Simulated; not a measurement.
**Ligand exchange: SnH(CH3)2(OH) + B(CH3)2(SiH3) → SnH(CH3)2(SiH3) + B(CH3)2(OH)**

Species: SnH(CH3)2(OH), singlet; B(CH3)2(SiH3), singlet; SnH(CH3)2(SiH3), singlet; B(CH3)2(OH), singlet. The partners trade OH for SiH3: Sn–OH and B–SiH3 bonds give way to Sn–SiH3 and B–OH.

Shapes, held fixed at every level: PBE0-D4/def2-TZVP. Flexible molecules stand in one conformer, not always the lowest. Programs: an electronic-structure code. Electronic energies: no zero-point or thermal term.

Task: Estimate ΔE of this reaction.

Result: The highest level, CCSD(T)/def2-TZVPP, gives ΔE = -165.8 kJ/mol; the levels span -168.5 to -163.1. The column of differences is taken from that level and isn't an error. No measured value is set beside it here. For atoms past krypton def2 sets carry core potentials with scalar relativity. Outer-core shells of Sn are correlated, in sets that cover them unevenly.

```csv
level,kind,ΔE (kJ/mol),less CCSD(T)/def2-TZVPP
HF/def2-TZVPP,Hartree–Fock,-165.2,+0.6
PBE-D4/def2-TZVPP,GGA,-163.1,+2.7
r2SCAN-D4/def2-TZVPP,meta-GGA,-163.7,+2.1
B2PLYP/def2-TZVPP,double hybrid,-164.7,+1.1
MP2/def2-TZVPP,perturbation theory,-168.5,-2.7
CCSD/def2-TZVPP,coupled cluster or CI,-166.3,-0.5
CCSD(T)/def2-TZVPP,coupled cluster or CI,-165.8,0.0
```

Run times: 19 timed runs behind this (inputs of 11 to 14 atoms) took 1.9 s to 4.9 min of wall time each (median 4.2 s), on 2 to 4 threads of various AMD EPYC and Arm Neoverse processors (where recorded), plus one NVIDIA H100 GPU for 4 of the runs. Some hosts and some GPUs were shared, and the program was a development build.
